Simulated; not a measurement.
Kinetic energies: the exact non-interacting value of the Kohn-Sham orbitals and orbital-free approximations, as 100 (|E| - |E exact|)/|E exact|, negative where the magnitude is too small. Species: Mg [Ne] 3s2; Ge2+ [Ar] 3d10 4s2; Rn [Rn]. Method: non-relativistic Kohn-Sham, exchange-only LDA, spin-polarised, spherical densities, point nucleus; computed with a radial shooting solver on a logarithmic mesh with Libxc functionals. Every spin shell is full or empty, so the densities are truly spherical. Functionals are evaluated on that one density, not self-consistently.

exact (hartree): Mg 198.249; Ge2+ 2070.17; Rn 21852.3
Thomas-Fermi: Mg -7.96; Ge2+ -6.19; Rn -4.50
TF + vW: Mg +58.17; Ge2+ +42.07; Rn +30.03
TF + vW/9: Mg -0.61; Ge2+ -0.82; Rn -0.66
TF + vW/5: Mg +5.27; Ge2+ +3.46; Rn +2.41
Perdew 92: Mg -0.60; Ge2+ -0.81; Rn -0.65
LKT: Mg +33.95; Ge2+ +22.76; Rn +15.48
DePristo-Kress: Mg -0.15; Ge2+ -0.16; Rn -0.19
Ernzerhof: Mg +0.14; Ge2+ -0.46; Rn -0.46

Run times: 3 timed runs behind this took 0.08 to 0.2 s of wall time each, on one thread (processor not recorded).
